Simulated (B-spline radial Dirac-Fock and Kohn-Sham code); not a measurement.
## X-ray scattering factor of Ra⁴⁷⁺

System: radium as Ra⁴⁷⁺ in the configuration [Kr] 4d5.

Input of the calculation (task.json; shells as n, l, electrons):

```json
{"items": [{
  "Z": 88,
  "q": 47,
  "cfg": [[1, 0, 2], [2, 0, 2], [2, 1, 6], [3, 0, 2], [3, 1, 6], [3, 2, 10], [4, 0, 2], [4, 1, 6], [4, 2, 5]],
  "A": 226,
  "rrms": 5.7211,
  "do": ["scatter"],
  "s": [0.0, 0.05, 0.1, 0.15, 0.2, 0.25, 0.3, 0.35, 0.4, 0.45, 0.5, 0.6, 0.7, 0.8, 0.9, 1.0, 1.1, 1.2, 1.4, 1.6, 1.8, 2.0, 2.5, 3.0, 3.5, 4.0, 5.0, 6.0],
  "pz": [0, 0.1, 0.14, 0.2, 0.29, 0.41, 0.59, 0.83, 1.2, 1.7, 2.4, 3.4, 4.9, 7.0, 9.9, 14.0, 20.0, 29.0, 41.0, 58.0, 83.0],
  "hv_scatter": [1000, 2000, 8047.8, 17479.3, 20000, 100000, 200000, 500000]
}]}
```

Command: `python xray_run.py task.json out`

Method: configuration-average Dirac-Fock orbitals. Computed with a radial finite-basis atomic code. f₀ is the Fourier transform of the spherical electron density, S the Waller-Hartree incoherent function, and s = sin θ/λ.

```tsv
s (Å⁻¹)	f₀	S
0	41.000	0.000
0.05	40.961	0.034
0.1	40.846	0.135
0.15	40.655	0.301
0.2	40.389	0.530
0.25	40.053	0.819
0.3	39.648	1.164
0.35	39.178	1.560
0.4	38.648	2.001
0.45	38.062	2.482
0.5	37.425	2.998
0.6	36.021	4.109
0.7	34.481	5.292
0.8	32.851	6.508
0.9	31.175	7.726
1	29.495	8.926
1.1	27.846	10.092
1.2	26.258	11.218
1.4	23.350	13.336
1.6	20.869	15.281
1.8	18.824	17.059
2	17.158	18.674
2.5	14.095	22.030
3	11.755	24.621
3.5	9.720	26.740
4	8.025	28.544
5	5.862	31.423
6	4.850	33.542
```

f₀ starts at the number of electrons, 41, and has fallen to half at s ≈ 1.64 Å⁻¹. The sum of ⟨r²⟩ over the electrons is 2.097 bohr².
